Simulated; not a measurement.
Values are calculated unless marked as measured or tabulated.
Species: Mg IV. Configuration: 1s1 2s2 2p6 (not the ground configuration). Level of theory: scalar-relativistic Kohn-Sham, LDA (Slater exchange, Perdew-Wang correlation), spin-polarised, spherical densities, finite nucleus; open shells are filled with parallel spins first; Fermi nuclear charge, rms radius 3.057 fm (a radial shooting solver on a logarithmic mesh with Libxc functionals).

Normalised radial functions P(r) = r R(r), r in bohr:

```
   r/bohr * 2s down, o 2p down (the largest magnitude, 1.27, reaches the edge; | marks zero, & curves that meet)
 0.008437                             o   *
  0.01064                             o   *
  0.01353                             o    *
  0.01706                             o     *
  0.02151                             |o      *
  0.02735                             |o       *
  0.03449                             |o        *
  0.04349                             | o         *
  0.05529                             |  o         *
  0.06973                             |   o        *
  0.08794                             |     o     *
   0.1118                             |        o*
    0.141                             |     *     o
   0.1778                             *               o
    0.226                     *       |                   o
    0.285             *               |                      o
   0.3595       *                     |                         o
    0.457  *                          |                         o
   0.5763  *                          |                        o
   0.7268     *                       |                    o
   0.9239            *                |               o
    1.165                  *          |         o
    1.469                        *    |     o
    1.868                           * | o
    2.356                            *|o
    2.971                             &
    3.777                             &
    4.763                             &
    6.007                             &
```

2s down: eigenvalue -133.54 eV, 1 radial node at r = 0.177 bohr, <r> = 0.655 bohr, 90 % of the charge inside 1.03 bohr. 2p down: eigenvalue -103.50 eV, 0 radial nodes, <r> = 0.606 bohr, 90 % of the charge inside 1.02 bohr.

Time and hardware: the calculation behind this took 0.14 s on one thread (processor not recorded).
